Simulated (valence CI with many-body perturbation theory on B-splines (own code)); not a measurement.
Values are calculated unless marked as measured or tabulated.
**Ra83+: what the settings do**

Method: relativistic CI+MBPT: three valence electrons over a frozen Dirac-Fock core [He], a basis of 6 s, 6 p, 5 d, 3 f, 1 g functions for each j, with the one-electron correlation potential Σ1 (screened to all orders), the two-electron term Σ2, the three-electron term Σ3, Breit, model QED; selected single and double excitations, second order for the rest, scaled by the run's own slope (own B-spline code, finite nucleus).

The last digits are not significant, and no measured levels were compared; by estimate large intervals hold to a few tenths of a per cent, small ones and those within an open d or f shell to about a per cent.

The reference run has the lowest level (2s^2 2p1/2) J=1/2 and an ionisation energy of 28358.7 eV. Its largest variational space holds 3185 state functions.

Levels are named by their leading jj configuration (3d3/2^4 stands for four electrons in 3d with j = 3/2), which in mixed levels can hold well under half, so a name can repeat and another be missing. Letters in brackets count levels of one name in rising energy.

Changed runs:
A. lowest core n in screening and Σ2 1 → 4; scale of Σ2 1 → 0.8
B. size limit of the variational space 10000 → 6000
C. lowest core n in screening and Σ2 1 → 2
D. Davidson iteration limit 60 → 3 (bad on purpose)

Excitation energies of the reference run in eV, and shifts in cm⁻¹:

```csv
Level,Reference,B,D
(2s 2p1/2^2) J=1/2,372.2,+0.1,0
(2s^2 2p3/2) J=3/2,3292.3,0,0
(2s 2p1/2 2p3/2) J=3/2 [a],3556.8,0,0
(2s 2p1/2 2p3/2) J=5/2,3600.0,+0.1,0
(2s 2p1/2 2p3/2) J=1/2,3697.0,+0.2,0
(2s 2p1/2 2p3/2) J=3/2 [b],3697.5,+0.1,0
(2p1/2^2 2p3/2) J=3/2,4078.7,+0.2,0
(2s 2p3/2^2) J=5/2,6867.2,0,0
(2s 2p3/2^2) J=1/2,7007.0,0,0
(2s 2p3/2^2) J=3/2,7007.6,0,0
(2p1/2 2p3/2^2) J=3/2,7305.9,0,0
(2p1/2 2p3/2^2) J=5/2,7327.3,+0.1,0
Ionisation energy (eV),28358.7,0,0
```

Run A: It gave no result: the setting left no core shell for the response of the core. The program said: "need at least one array to concatenate".

Run C: It gave no result: the setting left no core shell for the response of the core. The program said: "need at least one array to concatenate".

Run D: The Davidson iterations stopped at their limit.

Cost: 5 timed runs behind this (3 unconverged or failed) lasted 3.4 to 5 s of wall time each (median 4.5 s), on one thread of Arm Neoverse V1. The hosts were shared with other jobs, which can slow a run.
